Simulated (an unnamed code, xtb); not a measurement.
**ClGaH6NSi+: which of two structures lies lower**

Structure I: a singlet given by its coordinates. Structure II: a singlet given by its coordinates. Both are gas-phase species (loosely bound parts included), relaxed with B3LYP-D3(BJ)/def2-SVP.

I (Å):

| atom | x (Å) | y (Å) | z (Å) |
| --- | --- | --- | --- |
| Cl | -0.1270 | -0.0380 | -0.6889 |
| Ga | -2.5462 | 0.1215 | 0.7409 |
| N | -3.2707 | 0.4981 | -1.4457 |
| Si | 1.5175 | -0.4544 | 0.6470 |
| H | -2.8347 | 1.3293 | -1.8603 |
| H | -4.2846 | 0.6362 | -1.5170 |
| H | -3.0393 | -0.2826 | -2.0699 |
| H | 2.0725 | -1.7449 | 0.1880 |
| H | 0.8900 | -0.5301 | 1.9874 |
| H | 2.4380 | 0.6919 | 0.4964 |

Close contacts (Å): Cl1–Ga2 2.81, Cl1–Si4 2.16, Ga2–N3 2.33, N3–H5 1.03, N3–H6 1.03, N3–H7 1.03, Si4–H8 1.48, Si4–H9 1.48, Si4–H10 1.48.

II (Å):

```xyz
10

Cl    0.2715    2.4706    0.3453
Ga    0.3979    0.4420    0.9101
N    -1.2828   -0.4166    0.1755
Si   -1.5880   -0.1430   -1.6655
H    -2.0701    1.2487   -1.7506
H    -2.5799   -1.1705   -2.0473
H    -2.0879   -0.0454    0.6995
H    -1.2690   -1.4236    0.3854
H    -0.2497   -0.3560   -2.2618
H     1.3812   -0.4821    1.6447
```

Close contacts (Å): Cl1–Ga2 2.11, Ga2–N3 2.03, N3–Si4 1.89, Ga2–H10 1.54, N3–H7 1.03, N3–H8 1.03, Si4–H5 1.48, Si4–H6 1.48, Si4–H9 1.48.

Q: Which of the two would you expect CCSD(T)/def2-SVP + ΔMP2/def2-TZVPP electronic energies to favour?

A: Structure I; the calculation gives E(II) − E(I) = +1.97 kcal/mol.

How the difference moves with the method:

```tsv
level	geometry	E(II) − E(I) (kcal/mol)	departure from the last row (kcal/mol)	job, with rough time for the two
B3LYP-D3(BJ)/def2-SVP	B3LYP-D3(BJ)/def2-SVP	+10.29	+8.31	optimisation, 2.5 min
HF/def2-SVP	B3LYP-D3(BJ)/def2-SVP	+2.68	+0.71	part of the CCSD(T) run
MP2/def2-SVP	B3LYP-D3(BJ)/def2-SVP	−2.48	−4.45	part of the CCSD(T) run
CCSD(T)/def2-SVP	B3LYP-D3(BJ)/def2-SVP	+1.32	−0.65	single point
CCSD(T)/def2-SVP + ΔMP2/def2-TZVPP	B3LYP-D3(BJ)/def2-SVP	+1.97		single point, 26 s
```

MP2/def2-SVP puts the two in the other order. The largest departure from CCSD(T)/def2-SVP + ΔMP2/def2-TZVPP is that of B3LYP-D3(BJ)/def2-SVP, 8.31 kcal/mol. Levels run at GFN2-xTB geometries aren't shown. The last row adds to CCSD(T) the change of the MP2 difference between the two basis sets, here +0.65 kcal/mol.

With harmonic frequencies from B3LYP-D3(BJ)/def2-SVP (ideal gas, rigid rotor, one conformer each, 298.15 K, 1 atm): on the last row, ΔE + ΔZPE = +0.68 kcal/mol. A mode under 50 cm⁻¹ makes harmonic enthalpies and free energies unreliable, so none is given.

The correlated steps freeze 20 core orbitals; the filled d shell of Ga is correlated, in a basis made for valence electrons. Programs: unnamed code; the last row on 2 threads of Intel(R) Xeon(R) Platinum 8488C (Sapphire Rapids) on a shared host.

Timing: 12 timed runs behind this (inputs of 10 atoms), on 2 threads of Intel Xeon Platinum 8488C (Sapphire Rapids). The machines were shared, so the times are rough. The unnamed code was a development build.
